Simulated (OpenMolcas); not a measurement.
# OpenMolcas input wanted

CH6FNSi+ has 10 atoms, charge +1, and is taken as a doublet. SMILES of the parent species: `CN[SiH2]F`. The coordinates come from a PBE0-D4/def2-TZVP relaxation. This is one conformer, not always the lowest. That shape belongs to the parent species and isn't relaxed for this state.

```jsonl
{"atom": "C", "x (Å)": "-0.8498", "y (Å)": "0.8572", "z (Å)": "-0.7091"}
{"atom": "N", "x (Å)": "-0.5092", "y (Å)": "-0.0784", "z (Å)": "0.3430"}
{"atom": "Si", "x (Å)": "1.0258", "y (Å)": "-0.7404", "z (Å)": "0.6109"}
{"atom": "F", "x (Å)": "1.4449", "y (Å)": "-1.9043", "z (Å)": "-0.4134"}
{"atom": "H", "x (Å)": "-1.3105", "y (Å)": "0.3736", "z (Å)": "-1.5777"}
{"atom": "H", "x (Å)": "-1.5320", "y (Å)": "1.6303", "z (Å)": "-0.3442"}
{"atom": "H", "x (Å)": "0.0558", "y (Å)": "1.3606", "z (Å)": "-1.0553"}
{"atom": "H", "x (Å)": "-1.3073", "y (Å)": "-0.5184", "z (Å)": "0.7725"}
{"atom": "H", "x (Å)": "1.0285", "y (Å)": "-1.3562", "z (Å)": "1.9568"}
{"atom": "H", "x (Å)": "2.0367", "y (Å)": "0.3247", "z (Å)": "0.4196"}
```

Settings wanted:

```yaml
method: DFT
reference: UKS
relativity: none
basis_set: cc-pVDZ
task: energy
functional: BLYP
dispersion: none
nucleus: point
integration_grid: UltraFine
SCF_convergence_threshold: 1e-10
```

Task: Write the OpenMolcas 26.06 input and the command.

Result: One that was run (others would do as well):

test.inp:
```
&gateway
  baslib=$CurrDir
  basisset
  C.cc-pVDZ....
  C1 -0.849800 0.857200 -0.709100 angstrom
  End of Basis
  basisset
  N.cc-pVDZ....
  N2 -0.509200 -0.078400 0.343000 angstrom
  End of Basis
  basisset
  Si.cc-pVDZ....
  Si3 1.025800 -0.740400 0.610900 angstrom
  End of Basis
  basisset
  F.cc-pVDZ....
  F4 1.444900 -1.904300 -0.413400 angstrom
  End of Basis
  basisset
  H.cc-pVDZ....
  H5 -1.310500 0.373600 -1.577700 angstrom
  H6 -1.532000 1.630300 -0.344200 angstrom
  H7 0.055800 1.360600 -1.055300 angstrom
  H8 -1.307300 -0.518400 0.772500 angstrom
  H9 1.028500 -1.356200 1.956800 angstrom
  H10 2.036700 0.324700 0.419600 angstrom
  End of Basis

&seward
  gridinput
  Grid=UltraFine
  End of Grid

&scf
  uhf
  charge=1
  spin=2
  ksdft=BLYP
  thresholds=1e-10 1e-07 1e-07 1e-05
  prorbitals=1 2
```

```bash
$ export MOLCAS_MEM=1860
$ pymolcas test.inp > test.log
```

(Basis files named in the input come from the Basis Set Exchange and aren't shown.)

Calculated total energy: -485.46049 Eh.

Time and hardware: the OpenMolcas run behind this (10 atoms in its input) took 2.1 min on one thread of AMD EPYC 7R43 (Zen 3). The host was shared with other jobs, which can slow a run.
